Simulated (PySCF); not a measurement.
A species of formula C8H14Ge has this rotational fingerprint, computed with PBE0-D3(BJ)/def2-SVP geometry optimisation, gas phase in PySCF 2.14.0:

```
Rotational constants : A = 3316, B = 536.4, C = 484.0 MHz
Dipole components    : |μa| = 0.54 D, |μb| = 0.01 D, |μc| = 0.15 D
Inertial defect      : -50.37 u·Å²
κ                    : -0.96
```

**Question.** Which structure is it? (One computed conformer of each.)
A. `[CH:1]#[C:2][Ge@@H:3]1[CH2:4][CH2:5][CH2:6][C@@H:7]([CH3:8])[CH2:9]1` with C2–Ge3–C4–C5 -159°, Ge3–C4–C5–C6 54°, C4–C5–C6–C7 -67°, C5–C6–C7–C8 -61°
B. `[CH:1]1=[C:2]([CH:3]2[CH2:4][CH2:5][CH2:6]2)[CH2:7][GeH2:8][CH2:9]1` with C1–C2–C3–C4 -11°, C2–C3–C4–C5 -143°, C3–C4–C5–C6 20°, C4–C5–C6–C3 -19°, C1–C2–C7–Ge8 3°
C. `[CH3:1][C:2]#[C:3][CH:4]1[CH2:5][CH2:6][GeH2:7][CH2:8][CH2:9]1` with C3–C4–C5–C6 -170°, C4–C5–C6–Ge7 -56°, C5–C6–Ge7–C8 43°, C6–Ge7–C8–C9 -43°

**Answer.** B. It is C1=C(C2CCC2)[CH2][GeH2][CH2]1, a near-prolate asymmetric top, point group C1. The candidates at the same level (rigid rotor, commonest isotopes):

```
                             SMILES  A (MHz)  B (MHz)  C (MHz)  μa (D)  μb (D)  μc (D)  Δ (u·Å²)  point group                        rotor
      C1=C(C2CCC2)[CH2][GeH2][CH2]1     3316    536.4    484.0    0.54    0.01    0.15    -50.37           C1  near-prolate asymmetric top
          CC#CC1C[CH2][GeH2][CH2]C1     3329    469.0    427.7    0.72    0.00    0.22    -47.73            –  near-prolate asymmetric top
C#[C][Ge@@H]1[CH2]CC[C@@H](C)[CH2]1     2276    819.5    713.2    0.89    0.17    0.47   -130.07           C1               asymmetric top
```

`CC#CC1C[CH2][GeH2][CH2]C1` has B 13 % too low; `C#[C][Ge@@H]1[CH2]CC[C@@H](C)[CH2]1` has B 53 % too high. No structure here is proved a minimum.

Run times: 3 timed runs behind this (PBE0-D3(BJ)/def2-SVP geometry optimisation; inputs of 23 atoms) took 4.2 to 5.6 min of wall time each, on one thread of various Arm Neoverse and Intel Xeon processors. The hosts were shared with other jobs.
